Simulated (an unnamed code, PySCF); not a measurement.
C$_{2}$H$_{10}$BNSi (SMILES CB(C)[SiH2]N), singlet, at a GFN2-xTB geometry. Base run: PySCF with CASSCF(2,4)/6-31G.

Here is a job for PySCF.
```python
from pyscf import gto, scf, mcscf
import numpy

mol = gto.Mole()
mol.atom = '''
    Si    0.929403   -0.666585   -0.181254
    N     2.000870    0.658281   -0.512518
    B    -0.870439    0.023845    0.192878
    C    -2.088851   -0.971096    0.275106
    C    -1.138648    1.562189    0.406591
    H     1.076942   -1.486711   -1.398216
    H     1.450339   -1.546990    0.900186
    H     2.951624    0.450062   -0.771890
    H     1.996568    1.446663    0.114392
    H    -2.932885   -0.602846    0.857162
    H    -1.827996   -1.962222    0.642549
    H    -2.459973   -1.117854   -0.742018
    H    -2.186443    1.852721    0.342310
    H    -0.570318    2.186971   -0.281099
    H    -0.798404    1.838641    1.407225
'''
mol.basis = '6-31g'
mol.charge = 0
mol.spin = 0
mol.verbose = 4
mol.build()

mf = scf.RHF(mol)
mf.kernel()
mc = mcscf.CASSCF(mf, 4, 2)
mc.fix_spin_(ss=0.0)
mc.kernel()
occ = numpy.linalg.eigvalsh(mc.fcisolver.make_rdm1(mc.ci, mc.ncas, mc.nelecas))[::-1]
ss = mc.fcisolver.spin_square(mc.ci, mc.ncas, mc.nelecas)[0]
print('natural occupations', occ.round(4), ' <S^2>', round(ss, 4))
```

Programs used: unnamed code, PySCF; a row that names a program was run with it.

Variants of this job, named by their change:

```csv
change,ΔE vs base (mEh),natural occupations,<S^2> of the state
base,0.000,1.98 0.02 0.00 0.00,0.00
orbitals = fixed (CASCI); correction = SC-NEVPT2,-389.3,2.00 0.00 0.00 0.00,0.00
conv_tol = 1e-5,0.519,1.98 0.02 0.00 0.00,0.00
"active space = 2 electrons, 2 orbitals",2.695,1.99 0.01,0.00
"code = unnamed; correction = SC-NEVPT2, all electrons",-392.5,-,-
start = MP2 natural orbitals,0.000,1.98 0.02 0.00 0.00,0.00
"active space = 8 electrons, 6 orbitals",___,___,0.00
state_average = 2 states,9.617,-,-
"active space = 6 electrons, 5 orbitals",___,___,0.00
solver = newton,0.000,1.98 0.02 0.00 0.00,0.00
orbitals = fixed (CASCI),___,2.00 0.00 0.00 0.00,0.00
```

Q: Complete the blanks.

A: 
- active space = 8 electrons, 6 orbitals, ΔE vs base (mEh): -10.510
- active space = 8 electrons, 6 orbitals, natural occupations: 2.00 2.00 1.99 1.98 0.02 0.01
- active space = 6 electrons, 5 orbitals, ΔE vs base (mEh): -24.342
- active space = 6 electrons, 5 orbitals, natural occupations: 2.00 1.98 1.98 0.02 0.02
- orbitals = fixed (CASCI), ΔE vs base (mEh): 14.260

Active orbitals are taken around the Fermi level unless the row says otherwise; CASSCF can end in different local minima, and two programs can end on different orbitals. The run with 8 electrons in 6 orbitals ended in a higher local minimum: that space can contain the one with 6 electrons in 5 orbitals, so its lowest solution cannot lie above that run. State-averaged rows give the lowest state.
